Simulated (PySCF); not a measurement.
**15N chemical shifts**

Computational details: PBE0/pcSseg-1 with gauge-including orbitals, structure optimised with GFN2-xTB, in PySCF 2.14.0 with density-fitted response routines (equivalent nuclei averaged, a single conformation, no solvent model, no relativistic terms).

Shieldings were converted by a linear fit to measured shifts: 15N: δ = -148.07 − 0.921σ (rms 6.3 ppm, 71 shifts vs CH3NO2, solution or neat liquid). Occasional misses reach two or three times the rms, and more in compound classes unlike the fitted ones.

Task: Give the 15N shifts of `O=Cc1cc[nH]n1`, `[H]/N=C\C(=O)CC(F)(F)F`, `C=Cc1nnco1`.

Result: 
| compound | environment | δ (ppm) |
| --- | --- | --- |
| [O:1]=[CH:2][c:3]1[cH:4][cH:5][nH:6][n:7]1 | N7: pyridine-type nitrogen of an azole | -59.8 |
| [O:1]=[CH:2][c:3]1[cH:4][cH:5][nH:6][n:7]1 | N6: pyrrole-type ring nitrogen | -186.9 |
| [H]/N=C\C(=O)CC(F)(F)F | imine nitrogen | -23.0 |
| [CH2:1]=[CH:2][c:3]1[n:4][n:5][cH:6][o:7]1 | N5: pyridine-type nitrogen of an azole | -64.5 |
| [CH2:1]=[CH:2][c:3]1[n:4][n:5][cH:6][o:7]1 | N4: pyridine-type nitrogen of an azole | -65.2 |

Task: Order these by 15N shift, lowest first.
A. Oc1cccnc1
B. C=Nc1ccoc1
C. Oc1ccccn1

Result: C (-113.0 ppm, pyridine-type ring nitrogen), A (-58.7 ppm, pyridine-type ring nitrogen), B (-38.5 ppm, imine nitrogen).

Cost: 6 timed runs behind this (PBE0/pcSseg-1 NMR shielding; inputs of 11 to 13 atoms) took 11 to 44 s of wall time each (median 16 s), on one thread of Intel Xeon 6975P-C (where recorded). Some hosts were shared with other jobs.
